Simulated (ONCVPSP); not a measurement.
# potassium: ONCV pseudisation with PBE, scalar-relativistic reference atom.

The input file (ONCVPSP 4.0.1):

```
# ATOM AND REFERENCE CONFIGURATION
# atsym  z   nc   nv     iexc    psfile
  K 19.00    3    3        4      upf
#
#   n    l    f
    1    0    2.00
    2    0    2.00
    2    1    6.00
    3    0    2.00
    3    1    6.00
    4    0    1.00
#
# PSEUDOPOTENTIAL AND OPTIMIZATION
# lmax
    2
#
#   l,   rc,      ep,       ncon, nbas, qcut
    0    1.95    0.00    3    7    6.90
    1    1.30    0.00    3    6    5.30
    2    1.55    0.20    3    7    5.30
#
# LOCAL POTENTIAL
# lloc, lpopt,  rc(5),   dvloc0
    4    4    1.15    3.00
#
# VANDERBILT-KLEINMAN-BYLANDER PROJECTORs
# l, nproj, debl
    0    2    2.00
    1    2    1.10
    2    2    4.00
#
# MODEL CORE CHARGE
# icmod, fcfact, rcfact
    0    0.00    0.00
#
# LOG DERIVATIVE ANALYSIS
# epsh1, epsh2, depsh
   -3.00    5.00    0.02
#
# OUTPUT GRID
# rlmax, drl
    6.00    0.01
#
# TEST CONFIGURATIONS
# ncnf
    4
# nvcnf
#   n    l    f
    3
    3    0    2.00
    3    1    6.00
    4    0    0.00
#
    3
    3    0    2.00
    3    1    6.00
    4    0    0.50
#
    4
    3    0    2.00
    3    1    6.00
    4    0    0.00
    4    1    1.00
#
    3
    3    0    1.00
    3    1    6.00
    4    0    1.00
#
```

Command:

```bash
oncvpsp.x < K.dat > K.out
```

The program printed (shortened: citation, most of the input echo, consistency checks and plot data are left out):

```
ONCVPSP  (Optimized Norm-Conservinng Vanderbilt PSeudopotential)
scalar-relativistic version 4.0.1

#   n    l    f        energy (Ha)
    1    0    2.00    -1.2944038E+02
    2    0    2.00    -1.2987412E+01
    2    1    6.00    -1.0294176E+01
    3    0    2.00    -1.2988362E+00
    3    1    6.00    -6.9138552E-01
    4    0    1.00    -8.5222953E-02

Reference configufation results
  iterations    25
  all-electron total energy (Ha)   -6.02086749D+02

Begin loop to  construct optimized pseudo wave functions
and semi-local pseudopoentials for all angular momenta

Calculating optimized projector #   1

 for l=   0

    Fraction of norm inside rc  0.910680
    Optimizing pswf for qcut=   6.89 a_B^-1,  ecut=  23.77 Ha
    Residual kinetic energy error=  1.40D-07 Ha

    Energy error per electron        Cutoff
         Ha          eV             Ha
         0.01000     0.27211        8.94
         0.00100     0.02721       13.51
         0.00010     0.00272       16.86
         0.00001     0.00027       19.47

Calculating optimized projector #   2

 for l=   0

    Fraction of norm inside rc  0.026180
    Optimizing pswf for qcut=   6.89 a_B^-1,  ecut=  23.77 Ha
    Residual kinetic energy error=  3.60D-08 Ha

    Energy error per electron        Cutoff
         Ha          eV             Ha
         0.01000     0.27211        2.24
         0.00100     0.02721        9.39
         0.00010     0.00272       14.10
         0.00001     0.00027       17.67

   Wellstate for l =  1  n =  4
     eigenvalue =   0.4086
     asymptotic potential =   0.9086
     half-point radius =  4.0327

Calculating optimized projector #   1

 for l=   1

    Fraction of norm inside rc  0.468515
    Optimizing pswf for qcut=   5.31 a_B^-1,  ecut=  14.08 Ha
    Residual kinetic energy error=  2.32D-04 Ha

    Energy error per electron        Cutoff
         Ha          eV             Ha
         0.01000     0.27211        8.47
         0.00100     0.02721       11.25
         0.00010     0.00272       36.81
         0.00001     0.00027       85.68

Calculating optimized projector #   2

 for l=   1

    Fraction of norm inside rc  0.095566
    Optimizing pswf for qcut=   5.31 a_B^-1,  ecut=  14.08 Ha
    Residual kinetic energy error=  7.84D-05 Ha

    Energy error per electron        Cutoff
         Ha          eV             Ha
         0.01000     0.27211        7.52
         0.00100     0.02721       10.44
         0.00010     0.00272       14.18
         0.00001     0.00027       58.51

   Wellstate for l =  2  n =  3
     eigenvalue =   0.2000
     asymptotic potential =   0.7000
     half-point radius =  2.9930

   Wellstate for l =  2  n =  5
     eigenvalue =   4.2000
     asymptotic potential =   4.7000
     half-point radius =  2.6666

Calculating optimized projector #   1

 for l=   2

    Fraction of norm inside rc  0.446653
    Optimizing pswf for qcut=   5.29 a_B^-1,  ecut=  14.02 Ha
    Residual kinetic energy error=  2.03D-02 Ha

    Energy error per electron        Cutoff
         Ha          eV             Ha
         0.01000     0.27211       17.02
         0.00100     0.02721       74.97

Calculating optimized projector #   2

 for l=   2

    Fraction of norm inside rc  0.166446
    Optimizing pswf for qcut=   5.29 a_B^-1,  ecut=  14.02 Ha
    Residual kinetic energy error=  2.98D-01 Ha

    Energy error per electron        Cutoff
         Ha          eV             Ha
         0.01000     0.27211       44.76
         0.00100     0.02721      100.86
         0.00010     0.00272      162.29

Construct Vanderbilt / Kleinmman-Bylander projectors

B matrix Hermiticity error, ll=   0
   1   2    3.9571E-05

  Orthonormal projector coefficients  3.8109E+00  8.5673E-01

B matrix Hermiticity error, ll=   1
   1   2    7.0724E-05

  Orthonormal projector coefficients  3.9149E+00  7.8897E-01

B matrix Hermiticity error, ll=   2
   1   2   -1.5082E-04

  Orthonormal projector coefficients -7.9497E+00 -2.9048E+00

Pseudoatom total energy  -28.349450

Diagnostic tests using Vanderbilt-Kleinman-Bylander pseudopotentials
  1 or more projectors used as specified by nproj input data

   l    rcore       rmatch      e in        delta e   norm test  slope test

   0   1.9562766   2.0156734  -1.2988362   0.0000006   1.0000715   1.0000701
   0   1.9562766   2.0156734  -0.0852230   0.0000008   1.0000236   1.0000168

   1   1.3024695   1.3420153  -0.6913855   0.0000272   1.0000654   1.0002279
   1   1.3024695   1.3420153   0.4086145   0.0000743   1.0001788   1.0001788

   2   1.5585006   1.6058201   0.2000000  -0.0005607   0.9998851   0.9998851
   2   1.5585006   1.6058201   4.2000000  -0.0008271   1.0003629   1.0003629

 Testing for bound ghosts
   n   l    E NL Schr. Eq   E Basis Diag.   E Cutoff

   1   0       -1.298836       -1.298813     49.52
   2   0       -0.085222        0.012444     49.52

   2   1       -0.691358       -0.684191     90.45

 Testing for highly-localized positive-energy ghosts
       l    <radius>/rc     E Basis Diag.   E Cutoff

Test configuration 0

   n   l     f        eae           eps        diff
   1   0  2.0000 -129.44038251
   2   0  2.0000  -12.98741239
   2   1  6.0000  -10.29417630
   3   0  2.0000   -1.29883616   -1.29883554    6.28D-07
   3   1  6.0000   -0.69138552   -0.69135832    2.72D-05
   4   0  1.0000   -0.08522295   -0.08522216    7.92D-07

    Total energies and differences
      AE_ref= -6.02086749D+02  AE_tst= -6.02086749D+02  dif=  0.00D+00
      PS_ref= -2.83494497D+01  PS_tst= -2.83494497D+01  dif= -1.07D-14
      PSP excitation error=  1.07D-14

Test configuration 1

   n   l     f        eae           eps        diff
   1   0  2.0000 -129.66739374
   2   0  2.0000  -13.21395340
   2   1  6.0000  -10.52072654
   3   0  2.0000   -1.52334603   -1.52342470   -7.87D-05
   3   1  6.0000   -0.91447343   -0.91449065   -1.72D-05

    Total energies and differences
      AE_ref= -6.02086749D+02  AE_tst= -6.01928226D+02  dif=  1.59D-01
      PS_ref= -2.83494497D+01  PS_tst= -2.81909231D+01  dif=  1.59D-01
      PSP excitation error= -3.22D-06

Test configuration 2

   n   l     f        eae           eps        diff
   1   0  2.0000 -129.54504890
   2   0  2.0000  -13.09187533
   2   1  6.0000  -10.39864742
   3   0  2.0000   -1.40249466   -1.40252475   -3.01D-05
   3   1  6.0000   -0.79458991   -0.79457627    1.36D-05
   4   0  0.5000   -0.15740455   -0.15740413    4.24D-07

    Total energies and differences
      AE_ref= -6.02086749D+02  AE_tst= -6.02026429D+02  dif=  6.03D-02
      PS_ref= -2.83494497D+01  PS_tst= -2.82891281D+01  dif=  6.03D-02
      PSP excitation error= -1.13D-06

Test configuration 3

   n   l     f        eae           eps        diff
   1   0  2.0000 -129.49531323
   2   0  2.0000  -13.04238593
   2   1  6.0000  -10.34909875
   3   0  2.0000   -1.35323671   -1.35328838   -5.17D-05
   3   1  6.0000   -0.74498413   -0.74501170   -2.76D-05
   4   1  1.0000   -0.05098105   -0.05098098    7.10D-08

    Total energies and differences
      AE_ref= -6.02086749D+02  AE_tst= -6.02029693D+02  dif=  5.71D-02
      PS_ref= -2.83494497D+01  PS_tst= -2.82923928D+01  dif=  5.71D-02
      PSP excitation error= -4.87D-07

Test configuration 4

   n   l     f        eae           eps        diff
   1   0  2.0000 -130.05802467
   2   0  2.0000  -13.58752142
   2   1  6.0000  -10.89554711
   3   0  1.0000   -1.80048558   -1.80510177   -4.62D-03
   3   1  6.0000   -1.17240805   -1.17418233   -1.77D-03
   4   0  1.0000   -0.31778079   -0.31796186   -1.81D-04

    Total energies and differences
      AE_ref= -6.02086749D+02  AE_tst= -6.00543493D+02  dif=  1.54D+00
      PS_ref= -2.83494497D+01  PS_tst= -2.68039544D+01  dif=  1.55D+00
      PSP excitation error= -2.24D-03
```

The run took about 2.4 s on one core of a shared server CPU.
